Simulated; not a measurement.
The same path of CH₈O₂Si₂ (13 atoms, charge 0, multiplicity 1) was run twice with different band settings. Lost on the way: C2–H8. Made: O1–H8.

Theory: RKS PBE-D4/def2-SVP.

Relaxed end points:

```xyz
13
Properties=species:S:1:pos:R:3
O -2.059 1.580 0.546
C -1.594 0.248 0.355
Si 0.309 0.297 0.505
O 0.729 1.720 -0.343
Si 1.418 -1.581 -0.398
H -1.436 2.153 0.052
H -1.909 -0.185 -0.631
H -2.048 -0.399 1.136
H 0.712 0.555 1.928
H 0.923 1.589 -1.287
H 1.107 -1.688 -1.870
H 0.955 -2.849 0.271
H 2.913 -1.475 -0.247
```

```xyz
13
Properties=species:S:1:pos:R:3
O -2.377 0.999 0.557
C -1.291 -0.048 -0.092
Si 0.422 0.362 0.326
O 1.229 1.807 -0.133
Si 1.406 -1.637 -0.442
H -2.016 1.912 0.591
H -1.703 -0.183 -1.107
H -2.440 0.691 1.484
H 0.506 0.518 1.828
H 1.396 1.851 -1.093
H 0.688 -2.116 -1.680
H 1.341 -2.730 0.593
H 2.859 -1.460 -0.817
```

Common settings: spring 5.0 eV/Å²; optimiser quadratic models (default); start path through a guess of the saddle point; force threshold 0.05 eV/Å; iteration limit 60; end points relaxed.

| run | movable images | climbing image |
| --- | --- | --- |
| 1 | 5 | yes |
| 2 | 8 | no |

Question: What does each run give, and how far can it be trusted?

Answer: Run 1: converged after 58 iterations, highest image 3.223 eV above the first end. Neighbouring images differ by up to 2.1 eV, so the band resolves the path poorly. A vibrational analysis at the climbing image gives one clearly imaginary mode, 157i cm⁻¹: a first-order saddle point.
Run 2: converged after 20 iterations, highest image 3.196 eV above the first end. Beside the main top the profile has a ripple of under 15 meV (maxima at images 3, 8), which may be a very shallow well or noise. Neighbouring images differ by up to 2.7 eV, so the band resolves the path poorly. The top lies less than 8 meV above the higher end, about what the thresholds resolve: that end is a shoulder or a very shallow well. No image climbed, so the highest image needn't sit at the top of the path.
The orbitals stay closed-shell, which can raise the energy where a bond breaks towards radicals; this wasn't checked here.

Wall times: PBE-D4/def2-SVP relaxation (2 runs, 13 atoms), 25 to 33 s each; PBE-D4/def2-SVP vibrational analysis, 1.7 min; PBE-D4/def2-SVP path search (2 runs, 13 atoms), 5 to 8.4 min each. They ran on 2 threads of AMD EPYC 7R43 (Zen 3). Launch command: `dft run input.yaml --threads 2 --pin off --max-ram 3072MiB --backend cpu --events-out ev --progress --plain --runs-dir out`. Each time covers all that its run computed. The hosts were shared, so the times are rough. The program was a development build.
